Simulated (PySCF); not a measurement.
## Curvature of the energy in the electron number along the 6p block, charge -1

Calculated with PySCF 2.14, in aug-cc-pVTZ-PP with ECP60MDF, ECP: one orbital is emptied in steps, and each cell gives the departure of E from the straight line at half an electron, in eV (from a cubic fit). The exact functional gives zero.

| species | orbital | LDA | PBE | r2SCAN | PBE0 | BHandHLYP | LC-wPBE |
| --- | --- | --- | --- | --- | --- | --- | --- |
| Pb⁻ | 6p alpha | -0.64 | -0.61 | -0.57 | -0.43 | -0.26 | 0.08 |
| Bi⁻ | 6p beta | -0.64 | -0.60 | -0.53 | -0.41 | -0.27 | 0.10 |
| Po⁻ | 6p beta | -0.73 | -0.70 | -0.62 | -0.48 | -0.29 | 0.10 |
| At⁻ | 6p beta | -0.82 | -0.78 | -0.71 | -0.54 | -0.31 | 0.08 |

How does the mean departure depend on the functional?

LDA -0.71 eV; PBE -0.68 eV; r2SCAN -0.61 eV; PBE0 -0.46 eV; BHandHLYP -0.28 eV; LC-wPBE 0.09 eV. Semilocal functionals are convex (delocalisation error), and exact exchange removes curvature roughly in proportion to its share, so among the functionals the range-separated hybrids usually come closest to zero.

At the full anion the orbital energy is positive in some cells, where the basis helps to hold the electron.

No spin-orbit coupling is included.

Timing: 18 of the runs behind this (PySCF) needed 3.9 to 16 s of wall time each (median 7.3 s), on one thread of Arm Neoverse V1 or Arm Neoverse V2. The hosts were shared with other jobs, which can slow a run.
